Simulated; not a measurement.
A made-up structure of C2H3BS, singlet:

```
7
angstrom
C -1.5934 -0.0332 -0.9103
C -0.6991 0.0651 -0.1049
B 0.4149 0.1887 0.9021
S 2.1107 -0.1477 0.4979
H -2.3854 -0.1188 -1.6182
H 0.2112 0.5210 2.0286
H -0.4950 -0.1476 0.9133
```

It is relaxed with PBE-D4/def2-SVP and then PBE0-D4/def2-TZVP. Atoms count as bonded within 1.22 times the sum of their covalent radii (H–H: 0.88 Å). The end point is not checked to be a true minimum.

Does its bonding change? (A judgement: the text doesn't fix the answer.)

By the calculation: Yes. Formed: none; broken: C2–B3, B3–H7.

Where it ends: The first stage lowers the energy by 4.03 eV in 37 steps. It ends as a complex of BHS ([BH][S]) + C₂H₂ (C#C):
```
atom    x (Å)    y (Å)    z (Å)
  C1  -2.0141   0.0060  -0.6288
  C2  -1.3501  -0.8518  -0.1214
  B3   1.3537   0.7786   1.0120
  S4   2.1517  -0.4622   1.6333
  H5  -2.6078   0.7655  -1.0812
  H6   0.7864   1.7031   0.5636
  H7  -0.7560  -1.6116   0.3309
```

Labels in which every atom is bracketed show which atoms are joined, not bond orders.

For scale, one of the runs: PBE0-D4/def2-TZVP relaxation, 148 basis functions, launched by `dft run in.yaml --threads 2 --pin off --events-out ev --progress --plain --max-ram 4352MiB`. The run took about 15 s on 2 CPU threads of an Arm Neoverse V2 (shared host).
